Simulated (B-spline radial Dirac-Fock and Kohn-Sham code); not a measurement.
# Magnetic form factor of the 4d shell of Ds⁷²⁺

System: darmstadtium as Ds⁷²⁺, [Kr] 4d2 (predicted ground configuration).

Model: Dirac-Fock densities. Program: an atomic code on a B-spline grid. ⟨j_K⟩ is the integral of the 4d radial density with the spherical Bessel function j_K(4πsr), s = sin θ/λ.

| s (Å⁻¹) | ⟨j0⟩ | ⟨j2⟩ | ⟨j4⟩ |
| --- | --- | --- | --- |
| 0 | 1.0000 | 0.0000 | 0.0000 |
| 0.05 | 0.9988 | 0.0005 | 0.0000 |
| 0.1 | 0.9952 | 0.0019 | 0.0000 |
| 0.15 | 0.9893 | 0.0043 | 0.0000 |
| 0.2 | 0.9810 | 0.0076 | 0.0000 |
| 0.25 | 0.9705 | 0.0117 | 0.0000 |
| 0.3 | 0.9578 | 0.0167 | 0.0001 |
| 0.35 | 0.9429 | 0.0226 | 0.0002 |
| 0.4 | 0.9260 | 0.0292 | 0.0003 |
| 0.45 | 0.9072 | 0.0364 | 0.0005 |
| 0.5 | 0.8866 | 0.0444 | 0.0007 |
| 0.6 | 0.8403 | 0.0618 | 0.0015 |
| 0.7 | 0.7883 | 0.0809 | 0.0027 |
| 0.8 | 0.7318 | 0.1011 | 0.0044 |
| 0.9 | 0.6720 | 0.1216 | 0.0068 |
| 1 | 0.6102 | 0.1419 | 0.0099 |
| 1.1 | 0.5475 | 0.1613 | 0.0138 |
| 1.2 | 0.4851 | 0.1792 | 0.0185 |
| 1.4 | 0.3655 | 0.2089 | 0.0303 |
| 1.6 | 0.2585 | 0.2281 | 0.0448 |

Radial moments of the shell: ⟨r²⟩ = 0.06484, ⟨r⁴⟩ = 0.006123, ⟨r⁶⟩ = 0.0007498 in powers of bohr.

Values without a named source are computed, but for edge energies of neutral atoms, which are taken from tables.
